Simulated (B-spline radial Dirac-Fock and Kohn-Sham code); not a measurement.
ΔSCF core binding energies without Breit or QED terms, calculated with a radial B-spline solver.

A sound run for the free rutherfordium atom in the configuration [Rn] 5f14 6d2 7s2 (predicted ground configuration): The ground state converged in 12 iterations, with total energy -38692.68630 Ha, virial ratio 1.75450 and highest orbital energy -5.12 eV. ΔSCF binding energies: K (1s) 157948.7 eV, L3 (2p3/2) 22964.5 eV, M5 (3d5/2) 5029.9 eV.

A second run, with one unsound setting: The ground state converged in 13 iterations, with total energy -37224.66742 Ha, virial ratio 1.27520 and highest orbital energy -4.33 eV. ΔSCF binding energies: K (1s) 66324.6 eV, L3 (2p3/2) 23732.8 eV, M5 (3d5/2) 4933.4 eV.

```
iter   energy (Ha)        error
   1   -37185.78151462  2.17e+01
   2   -37105.86291979  1.51e+00
   3   -37212.18950776  7.84e-01
   4   -37223.61822926  2.37e-01
   5   -37224.11963542  1.25e-01
   6   -37224.42938269  1.10e-01
   7   -37224.66013869  1.49e-02
   8   -37224.66683335  3.98e-03
   9   -37224.66739609  5.40e-04
  13   -37224.66741713  1.01e-06
```

Task: Which fault fits the second run best?
A. overfilled shell
B. speed of light below Z
C. too few iterations
D. nuclear radius in wrong units

Result: B. The input had c_factor = 0.6874: c_factor makes c so small that Zα exceeds 1, so any numbers that come out have no meaning.
